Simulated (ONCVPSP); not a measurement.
**Hardness and transferability of assorted potentials**

Generated with ld1.x 7.5 (TM, RRKJ, ultrasoft, PAW), atompaw 4.2 or ONCVPSP 4.0.1. The cutoff is in Ry: for ld1.x and atompaw files where the sum of valence levels is converged to 10 mRy in a Bessel basis, for ONCV files where the hardest occupied wave has 1 mHa per electron of residual kinetic energy. The error is the largest all-electron minus pseudo excitation energy over each file’s own test configurations (ionisations up to +4, promotions, holes and added fractions of an electron), all of which were solved. The labels leave out finer settings (local radius, basis sizes, second energies), which also bear on the numbers. Spin-polarised tests are not counted. The rows are a selection from randomly drawn settings: files with unsolved tests, undetermined cutoffs or missed reference levels are left out.

A true bound ghost makes a file unfit for plane-wave use even where its test errors are small: the radial tests pick states by their node count and pass the ghost by.

| element | potential | cutoff (Ry) | largest error (meV) | bound ghosts |
| --- | --- | --- | --- | --- |
| Be | ONCV, PW91, scalar-relativistic, rc 2.10/3.65/3.45 (spd), local smoothed, core correction yes, reference 2s1.5 2p0.5, qcut 2.6/3.9/3.3, projectors 2/2/2 | 16 | -34 | d |
| C | ONCV, BLYP, scalar-relativistic, rc 0.90/1.80/1.80 (spd), local smoothed, core correction no, reference 2s2 2p1, qcut 6.6/8.2/5.9, projectors 2/2/3 | 40 | +337 | none |
| O | ONCV, Wu-Cohen, scalar-relativistic, rc 0.70/1.65/1.25 (spd), local smoothed, core correction yes, reference 2s2 2p3, qcut 11.4/7.5/7.4, projectors 2/2/1 | 89 | +993 | none |
| Ni | ONCV, BLYP, scalar-relativistic, rc 2.40/2.40/0.80 (spd), local smoothed, core correction yes, reference 3d8 4s1.75, qcut 2.4/3/11.4, projectors 1/2/1 | 713 | -50 | s |
| Ge | ONCV, PBEsol, fully relativistic, rc 1.10/1.04/0.72 (spd), local smoothed, core correction yes, reference 3s2 3p6 3d10 4s1.5 4p2.5, qcut 12.2/18.4/14.6, projectors 2/2/2 | 1071 | +1.7 | none |
| Mo | ONCV, PBEsol, scalar-relativistic, rc 1.70/1.65/1.65 (spd), local d, core correction no, reference 4s2 4p6 4d5.5 5s0.5, qcut 8/9.9/11.1, projectors 2/2/0 | 53 | +0.8 | none |
| U | ONCV, PBE, fully relativistic, rc 1.70/2.90/3.80/2.00 (spdf), local smoothed, core correction no, reference 5f3 6s2 6p6 6d1, qcut 3/4.6/4.3/7.7, projectors 2/2/3/2 | 149 | +180 | s |

Problem. Fill in the row for Mg: ONCV, PBE, fully relativistic, rc 1.15/0.80/1.10 (spd), local smoothed, core correction yes, reference 2s2 2p6 3s2, qcut 11.1/21.3/9.1, projectors 2/3/2.

Solution. cutoff 266 Ry, largest error +62 meV, bound ghosts: none.

Problem. Fill in the row for Mo: ONCV, PBE, scalar-relativistic, rc 1.75/1.55/1.95 (spd), local smoothed, core correction yes, reference 4s2 4p6 4d5, qcut 5.9/9.5/8.5, projectors 2/3/2.

Solution. cutoff 57 Ry, largest error -224 meV, bound ghosts: none.

Cost: 9 timed runs behind this took 3.2 to 11 s of wall time each (median 5.2 s), on one thread of AMD EPYC 7R43 (where recorded). Some machines were shared with other jobs.
